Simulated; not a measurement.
The numbers below are computed, except where a source is named.
All-electron atom: Cf20+ in [Xe] 4f14 5d10. Code: a radial shooting solver on a logarithmic mesh with Libxc functionals. Model: scalar-relativistic Kohn-Sham, exchange-only LDA, spin-unpolarised, spherical densities, finite nucleus; Fermi nuclear charge, rms radius 5.84 fm (estimated from 0.836 A^(1/3) + 0.57 fm).

Local quantities along the radius. ELF = 1/(1 + alpha^2) is the electron localisation function; alpha = (tau - tau_W)/tau_unif compares the Pauli kinetic energy density with that of the uniform gas. tau is taken from the large components.

```
   r/bohr * ELF (the largest magnitude, 1, reaches the edge; | marks zero)
0.0005131 |                                                      *
0.0005878 |                                                      *
0.0006788 |                                                      *
0.0007777 |                                                      *
 0.000891 |                                                      *
 0.001029 |                                                      *
 0.001179 |                                                      *
 0.001351 |                                                      *
  0.00156 |                                                      *
 0.001787 |                                                      *
 0.002048 |                                                      *
 0.002365 |                                                      *
 0.002709 |                                                      *
 0.003129 |                                                      *
 0.003585 |                                                      *
 0.004107 |                                                      *
 0.004743 |                                                     *
 0.005434 |                                                     *
 0.006225 |                                                    *
  0.00719 |                                                   *
 0.008237 |                                                 *
 0.009437 |                                            *
   0.0109 |                                     *
  0.01249 |                             *
  0.01431 |                      *
  0.01652 |                  *
  0.01893 |                  *
  0.02169 |                      *
  0.02504 |                            *
  0.02869 |                                   *
  0.03287 |                                       *
  0.03796 |                                        *
  0.04349 |                                      *
  0.05023 |                               *
  0.05755 |                       *
  0.06593 |                   *
  0.07614 |                    *
  0.08724 |                           *
  0.09995 |                                  *
   0.1154 |                                      *
   0.1322 |                                   *
   0.1515 |                         *
    0.175 |                 *
   0.2005 |                  *
   0.2297 |                            *
   0.2652 |                                     *
   0.3039 |                                      *
   0.3482 |                                 *
   0.4021 |                      *
   0.4606 |               *
   0.5278 |                     *
   0.6095 |                                  *
   0.6983 |                                        *
   0.8064 |                                       *
   0.9239 |                                *
    1.059 |                   *
    1.222 |      *
    1.401 |*
    1.605 *
    1.853 *
    2.123 *
```

On this mesh the ELF has minima near r = 0.017, 0.066, 0.17, 0.46 bohr, which separate the shells, and maxima near 0.038 (0.75), 0.12 (0.70), 0.30 (0.71), 0.70 (0.74).

Cost: the calculation behind this needed 7.9 s of wall time on one thread (processor not recorded).
